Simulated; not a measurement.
Input (HF/def2-TZVP):

Input:
```yaml
crystal:
  periodic: [false, false, false]
  atoms:
    - {symbol: B, position_ang: [-0.00000000, -0.00000000, -0.73975084]}
    - {symbol: O, position_ang: [0.00000000, 0.00000000, 0.46234428]}
basis:
  gaussian:
    orbitals: def2-TZVP
hamiltonian:
  xc: {name: HF}
magnetization: {spin_polarized: true, initial_magnetization: 1}
relax: {f_tol: 0.003, max_steps: 100}
```

Output:

```
Functional definition: HF
integrals: 0.01 GiB planned
407 factors; their error is unknown
mean field: 0.08 GiB planned
mean field evaluation 1: about -2705.0512 eV, gradient 3.0e1 eV
mean field evaluation 2: about -2705.9785 eV, gradient 2.9e1 eV
mean field evaluation 4: about -2709.0489 eV, gradient 1.5e0 eV
mean field evaluation 8: about -2709.1512 eV, gradient 1.5e-1 eV
mean field evaluation 16: about -2705.0901 eV, gradient 3.0e1 eV
mean field -2709.18682236 eV, -99.5607793690 hartree, gradient 7.3e-6 eV, S^2 0.799161; 0 other end points of the search recorded, 0 dependent functions left out
the calculation of the forces begins
reference -2709.18682236 eV, -99.5607793690 hartree; 7, 6 occupied and 55, 56 virtual orbitals, 407 factors
relax step   1: F+E_penalty+E_count = -2709.18682236 eV  Δ(F+E_penalty+E_count) = +0.000e0 eV  max|allowed force component| = 1.998e0 eV/Å  Δτ_max = 0.0000 Å  (50 SCF iters, accepted)
these checks for a lower state are left out or cut short: starts, cluster_reference, orbital_swaps, neighbouring_geometries, increment
integrals: 0.01 GiB planned
407 factors; their error is unknown
mean field: 0.08 GiB planned
mean field -2709.20777186 eV, -99.5615492488 hartree, gradient 1.8e-5 eV, S^2 0.793987; 0 other end points of the search recorded, 0 dependent functions left out
the calculation of the forces begins
reference -2709.20777186 eV, -99.5615492488 hartree; 7, 6 occupied and 55, 56 virtual orbitals, 407 factors
relax step   2: F+E_penalty+E_count = -2709.20777186 eV  Δ(F+E_penalty+E_count) = -2.095e-2 eV  max|allowed force component| = 1.347e-1 eV/Å  Δτ_max = 0.0096 Å  (39 SCF iters, accepted)
these checks for a lower state are left out or cut short: starts, cluster_reference, orbital_swaps, neighbouring_geometries, increment
integrals: 0.01 GiB planned
407 factors; their error is unknown
mean field: 0.08 GiB planned
mean field evaluation 32: about -2709.2079 eV, gradient 2.4e-3 eV
mean field -2709.20785995 eV, -99.5615524862 hartree, gradient 1.4e-5 eV, S^2 0.793648; 0 other end points of the search recorded, 0 dependent functions left out
the calculation of the forces begins
reference -2709.20785995 eV, -99.5615524862 hartree; 7, 6 occupied and 55, 56 virtual orbitals, 407 factors
relax step   3: F+E_penalty+E_count = -2709.20785995 eV  Δ(F+E_penalty+E_count) = -8.809e-5 eV  max|allowed force component| = 5.796e-3 eV/Å  Δτ_max = 0.0007 Å  (41 SCF iters, accepted)
these checks for a lower state are left out or cut short: starts, cluster_reference, orbital_swaps, neighbouring_geometries, increment
integrals: 0.01 GiB planned
407 factors; their error is unknown
mean field: 0.08 GiB planned
mean field -2709.20786011 eV, -99.5615524922 hartree, gradient 1.4e-5 eV, S^2 0.793662; 0 other end points of the search recorded, 0 dependent functions left out
the calculation of the forces begins
reference -2709.20786011 eV, -99.5615524922 hartree; 7, 6 occupied and 55, 56 virtual orbitals, 407 factors
relax step   4: F+E_penalty+E_count = -2709.20786011 eV  Δ(F+E_penalty+E_count) = -1.622e-7 eV  max|allowed force component| = 1.479e-5 eV/Å  Δτ_max = 0.0000 Å  (41 SCF iters, accepted)
integrals: 0.01 GiB planned
407 factors; their error is unknown
mean field: 0.08 GiB planned
mean field evaluation 64: about -2706.2847 eV, gradient 3.1e0 eV
mean field -2709.20786011 eV, -99.5615524922 hartree, gradient 1.4e-5 eV, S^2 0.793662; 1 other end points of the search recorded, 0 dependent functions left out
the calculation of the forces begins
reference -2709.20786011 eV, -99.5615524922 hartree; 7, 6 occupied and 55, 56 virtual orbitals, 407 factors
Total energy: -2709.20786011 eV, -99.5615524922 hartree
Atom 0 at    -0.000000    -0.000000    -0.729447 Å, force    -0.000000     0.000000     0.000015 eV/Å
Atom 1 at     0.000000     0.000000     0.452040 Å, force     0.000000    -0.000000    -0.000015 eV/Å
Dipole moment:     0.000000     0.000000    -0.580753 e Å
```
